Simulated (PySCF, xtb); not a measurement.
C3H7O2, SMILES COCC[O], multiplicity 2. One conformer was computed; it need not be the lowest.

Harmonic wavenumbers (cm⁻¹) from GFN2-xTB (xtb) at its own minimum, in rising order: 91, 132, 180, 311, 368, 470, 672, 797, 938, 984, 1108, 1110, 1128, 1176, 1217, 1237, 1259, 1306, 1397, 1430, 1437, 1454, 1464, 2635, 2772, 2901, 2920, 2938, 2991, 3035.

**Question.** What does B3LYP-D3(BJ)/def2-SVP run with PySCF give at its own minimum? (Estimate from the structure and the level; the computed values follow.)

**Answer.** 100, 113, 187, 299, 380, 489, 701, 919, 966, 1008, 1094, 1136, 1163, 1174, 1233, 1262, 1313, 1345, 1383, 1457, 1466, 1475, 1490, 2857, 2933, 2965, 2996, 3021, 3098, 3127. Paired by order, the mean absolute difference is 47 cm⁻¹ and the zero-point energies are 59.8 and 61.7 kcal/mol.
